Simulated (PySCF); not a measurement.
Results of a calculation; reference values are marked as such.
## AsH3Se2N

AsH3Se2N is a small molecule (built as: end group NH), neutral, doublet. The structure, one conformer, was relaxed in the gas phase by PBE0-D3(BJ)/def2-SVP. No frequency run checks that it is a minimum.

SMILES: [NH][As]([SeH])[SeH]

```xyz
7

Se    0.843   -0.644    1.703
As   -0.070    0.847    0.044
Se   -2.305    0.094   -0.299
N     0.615    0.203   -1.491
H     1.238    0.487    2.559
H    -1.880   -0.946   -1.248
H     1.589   -0.076   -1.290
```
(Å; atoms numbered from 1)

EPR values by unrestricted B3LYP, IGLO-III on N, def2-TZVP-core on As Se, pcH-1 on H (-core: s and p functions uncontracted, three tight s functions added).

**Question.** Predict g and the largest hyperfine couplings. Where does the spin sit?

**Answer.** g = 1.9905, 2.0106, 2.0598. The spin sits on N4 (81 %, bonded to 1 As + 1 H) by Mulliken populations.
```json
{"atom": "As2", "isotope": "75As", "isotropic (MHz)": "481.7", "dipolar, principal values (MHz)": "-45.3, -16.6, 61.8"}
{"atom": "Se3", "isotope": "77Se", "isotropic (MHz)": "14.2", "dipolar, principal values (MHz)": "-65.2, -54.3, 119.6"}
{"atom": "Se1", "isotope": "77Se", "isotropic (MHz)": "-12.1", "dipolar, principal values (MHz)": "-62.8, -57.9, 120.8"}
{"atom": "N4", "isotope": "14N", "isotropic (MHz)": "22.7", "dipolar, principal values (MHz)": "-35.0, -34.0, 69.1"}
{"atom": "H7", "isotope": "1H", "isotropic (MHz)": "-47.1", "dipolar, principal values (MHz)": "-41.2, -7.8, 49.0"}
{"atom": "H6", "isotope": "1H", "isotropic (MHz)": "-4.9", "dipolar, principal values (MHz)": "-4.9, -0.6, 5.5"}
```

**Question.** How do the isotropic couplings move with BHandHLYP?

**Answer.** As2 481.7 to 377.2 MHz, Se3 14.2 to 6.8 MHz, Se1 -12.1 to -12.0 MHz, N4 22.7 to 34.4 MHz.

Hyperfine couplings lack scalar relativity, which matters from Cu on.

Timing: of two timed runs behind this (inputs of 7 atoms), the shorter took 12 min of wall time and the longer 14 min, on one thread of Arm Neoverse N1. The hosts were shared with other jobs.
